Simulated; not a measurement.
Reactions of `[F][Zn][CH2]Cl`.

Isolated molecules relaxed with PBE0-D4/def2-TZVP; ΔE leaves out vibrations. CCSD(T)/CBS is the MP2 limit (def2-TZVPP, def2-QZVPP) plus CCSD(T) − MP2 in def2-TZVPP, frozen cores. This one scheme is used for every species. For Br, Se outer-core shells are correlated without core-valence functions, which leaves a few kJ/mol of doubt a bond. Scalar relativity is left out up to krypton. Each species was taken in one conformer, which may not be the lowest.

Question: Order these by ΔE at CCSD(T)/CBS, lowest first. (Best estimate.)
A. `[F][Zn][CH2]Cl` + `C=[Se]` → `ClCC=[Se]` + `[F][ZnH]`
B. `[F][Zn][CH2]Cl` + HBr → `[F][Zn][Br]` + `CCl`
C. `[F][Zn][CH2]Cl` + `NC(=O)[SiH2]Cl` → `[F][Zn][Cl]` + `NC(=O)[SiH2]CCl`
D. `[F][Zn][CH2]Cl` + HBr → `ClCBr` + `[F][ZnH]`
E. `[F][Zn][CH2]Cl` + `C[SiH3]` → `[F][Zn][CH2][SiH3]` + `CCl`
F. `[F][Zn][CH2]Cl` + CH₃SH → `C[S][Zn][F]` + `CCl`

Answer: B (-160.3 kJ/mol), F (-98.4 kJ/mol), C (-34.3 kJ/mol), E (-21.1 kJ/mol), A (-4.0 kJ/mol), D (+43.3 kJ/mol).

Largest T1 diagnostic: 0.018, for `[F][ZnH]`.

Wall times of runs on species here: CCSD(T)/def2-QZVPP single point (4 runs), 6.5 to 33 s each. They ran on 2 to 4 threads of various AMD EPYC, Arm Neoverse and Intel Xeon processors (where recorded). Some shared hosts; development build.
